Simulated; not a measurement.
The numbers below are computed, except where a source is named.
Pa, configuration [Rn] 5f2 6d1 7s2. Code: a radial shooting solver on a logarithmic mesh with Libxc functionals. Model: Dirac Kohn-Sham, Slater X-alpha with alpha = 0.667, spin-unpolarised, spherical densities, finite nucleus; open shells are shared between the two j in proportion to 2j + 1; Fermi nuclear charge, rms radius 5.6995 fm.

Radial electron density D(r) = 4 pi r^2 rho(r):

r (bohr),D(r) (e/bohr)
0.0006463,11.88
0.0007585,14.84
0.0008901,18.46
0.001045,22.85
0.001226,28.14
0.001438,34.43
0.001702,42.24
0.001997,50.89
0.002343,60.73
0.00275,71.68
0.003227,83.51
0.003787,95.86
0.004444,108.1
0.005215,119.6
0.00612,129.3
0.007182,136.4
0.008428,139.9
0.00989,139.7
0.0117,135.8
0.01373,130.0
0.01611,124.9
0.01891,123.2
0.02219,127.7
0.02604,138.8
0.03056,154.3
0.03586,168.7
0.04208,175.6
0.04938,171.0
0.05795,157.6
0.068,144.5
0.0798,142.4
0.0944,154.3
0.1108,167.9
0.13,166.7
0.1526,145.0
0.179,116.8
0.2101,103.7
0.2465,111.2
0.2893,121.3
0.3395,113.4
0.3984,86.86
0.4676,59.10
0.5487,43.61
0.6439,38.40
0.7617,33.91
0.8939,26.58
1.049,18.89
1.231,13.57
1.445,10.42
1.695,7.986
1.989,5.628
2.334,3.608
2.74,2.246
3.215,1.484
3.773,1.048
4.427,0.7258
5.237,0.4383
6.146,0.2288
7.212,0.09824
8.464,0.03402
9.932,0.009392
11.66,0.002060
13.68,0.0003621

D(r) has 4 maxima, at r = 0.00906, 0.0428, 0.119, 0.296 bohr, and minima at 0.0183, 0.0755, 0.212 bohr, inside which lie 2.06, 10.91, 30.10 electrons.

Run time: the run behind this took 0.3 s of wall time on one thread (processor not recorded).
